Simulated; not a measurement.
Values are calculated unless marked as measured or tabulated.
At I, configuration [Hg] 6p5. Code: a radial shooting solver on a logarithmic mesh with Libxc functionals. Model: scalar-relativistic Kohn-Sham, LDA (Slater exchange, Perdew-Wang correlation), spin-polarised, spherical densities, finite nucleus; open shells are filled with parallel spins first (spin-orbit coupling, left out, can overturn this in heavy ions); Fermi nuclear charge, rms radius 5.5391 fm; hard spherical wall at 15 bohr.

Unscreened Slater integrals over Kohn-Sham orbitals (eV). They are taken over the spin-up orbitals. Empty in this configuration: 7s.

F0(6p,6p): 9.3914
F2(6p,6p): 5.0095
F0(6p,6s): 10.592
G1(6p,6s): 6.3174
F0(6p,5d): 11.749
F2(6p,5d): 3.5228
G1(6p,5d): 1.2085
G3(6p,5d): 1.0568
F0(6p,7s): 4.9772
G1(6p,7s): 0.55338
F0(6s,6s): 12.573
F0(6s,5d): 14.955
G2(6s,5d): 2.8772
F0(6s,7s): 5.1056
G0(6s,7s): 0.17614
F0(5d,5d): 21.818
F2(5d,5d): 11.470
F4(5d,5d): 7.7128
F0(5d,7s): 5.2592
G2(5d,7s): 0.15244
F0(7s,7s): 3.9995

Derived for the open shells (J is the average intra-shell exchange parameter used in DFT+U). 6p: J = F2/5 = 1.002 eV.

Run time: the run behind this took 0.28 s of wall time on one thread (processor not recorded).
